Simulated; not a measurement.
Geometry (Å), basis aug-cc-pVQZ:
```xyz
6

B     -0.78702    -0.07364    -0.22743
N      0.62686    -0.01379     0.05456
H     -1.46394    -0.58590     0.67349
H     -1.34792     1.02959    -0.25111
H      1.02167     0.43015     0.87978
H      1.33729    -0.40907    -0.54693
```

Output of a run of the program:

```
WARN dft: RAYON_NUM_THREADS=1 ignored (pool sized by the plan → 1); use --threads N
Functional definition: HF
integrals: 0.35 GiB planned
224 factors; integrals over basis functions are off by at most 5.0e0 eV
mean field: 0.93 GiB planned
mean field evaluation 1: about -2211.7688 eV, gradient 2.1e1 eV
mean field evaluation 2: about -2213.6370 eV, gradient 1.2e1 eV
mean field evaluation 4: about -2214.2987 eV, gradient 1.3e0 eV
mean field evaluation 8: about -2214.4209 eV, gradient 1.4e-1 eV
mean field -2214.42185635 eV, -81.3785022319 hartree, gradient 2.4e-6 eV, S^2 2.022710; 0 other end points of the search recorded, 0 dependent functions left out
2 core orbitals not correlated
656 factors; their error is unknown
reference -2214.42185635 eV, -81.3785022319 hartree; 7, 5 occupied and 335, 337 virtual orbitals, 656 factors
second order -8.88251055 eV of doubles, -0.00000000 eV of singles
Total energy: -2223.30436691 eV, -81.7049284740 hartree
```

**Question.** Write an input that produces this run.

**Answer.** This is not unique; one that fits is 
```yaml
crystal:
  periodic: [false, false, false]
  atoms:
    - {symbol: B, position_ang: [-0.78702165, -0.07364242, -0.22743034]}
    - {symbol: N, position_ang: [0.62685766, -0.01379380, 0.05455992]}
    - {symbol: H, position_ang: [-1.46393857, -0.58590109, 0.67348775]}
    - {symbol: H, position_ang: [-1.34791632, 1.02958718, -0.25110516]}
    - {symbol: H, position_ang: [1.02167315, 0.43014852, 0.87977821]}
    - {symbol: H, position_ang: [1.33728634, -0.40906593, -0.54692852]}
basis:
  gaussian:
    orbitals: aug-cc-pVQZ
    fitting: {mean_field: def2-universal-jkfit, correlation: aug-cc-pVQZ-RIFIT.json}
magnetization: {spin_polarized: true, initial_magnetization: 2}
correlation: {method: mp2, electrons: outside_noble_gas}
``` A basis named .json is the Basis Set Exchange file of that set.

Keys are those of the program.
